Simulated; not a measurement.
# Two structures, one formula

The two ends of one reaction step of CH$_{4}$F$_{2}$Si, closed shell (PBE0-D4/def2-TZVP).

A:

```csv
atom,x (Å),y (Å),z (Å)
Si1,-0.4525,0.5400,0.1990
H2,0.1424,-1.9519,1.5553
C3,0.3626,0.7661,-1.2443
H4,0.5288,-1.9062,0.9146
F5,0.0225,0.9929,1.6299
F6,-1.8650,-0.1285,0.3887
H7,-0.0646,0.4308,-2.1791
H8,1.3258,1.2567,-1.2640
```

B:

```
atom    x (Å)    y (Å)    z (Å)
 Si1  -0.4227  -0.0746   0.7361
  H2   0.1205  -1.0341   1.7190
  C3   0.5281   0.0464  -0.8343
  H4   0.5591  -0.9220  -1.3396
  F5  -0.4858   1.3509   1.4392
  F6  -1.9236  -0.5011   0.4264
  H7   0.0688   0.7722  -1.5096
  H8   1.5555   0.3622  -0.6371
```

Computed with an electronic-structure code (basis: def2-TZVPP); correlated methods freeze the cores. B3LYP uses VWN-RPA correlation.

**Question.** Which structure is lower at CCSD(T), and by how much? (To be estimated.)

**Answer.** Computed: B, by 71.92 kcal/mol (electronic energy, against the other). By their contacts, A is a complex of CH₂F₂Si ([CH2][Si]([F])[F]) + H₂ and B is CH₄F₂Si ([CH3][SiH]([F])[F]).

All methods give the same order:

| method | E(B) − E(A) (kcal/mol) |
| --- | --- |
| SPW92 | -71.66 |
| PBE-D4 | -67.97 |
| BLYP-D4 | -65.58 |
| r2SCAN-D4 | -71.14 |
| B97M-V | -70.65 |
| PBE0-D4 | -72.90 |
| B3LYP-D4 | -70.07 |
| r2SCAN0-D4 | -74.36 |
| BHLYP-D4 | -75.41 |
| CAM-B3LYP-D4 | -73.17 |
| wB97X-V | -74.19 |
| wB97M-V | -71.54 |
| B2PLYP | -71.26 |
| PBE-QIDH | -75.37 |
| RPA on PBE | -70.36 |
| HF | -78.65 |
| MP2 | -72.14 |
| CCSD | -73.50 |
| CCSD(T) | -71.92 |

T1 diagnostic: at most 0.013.

Labels in which every atom is bracketed show which atoms are joined, not bond orders.

For scale, one of the runs: CCSD(T)/def2-TZVPP, 191 basis functions, launched by `dft run in.yaml --threads 2 --pin off --events-out ev --progress --plain --max-ram 4352MiB`. Hardware: 2 CPU threads of an AMD EPYC 9R45, shared host. Wall time 23 s; peak host memory 2.2 GiB.
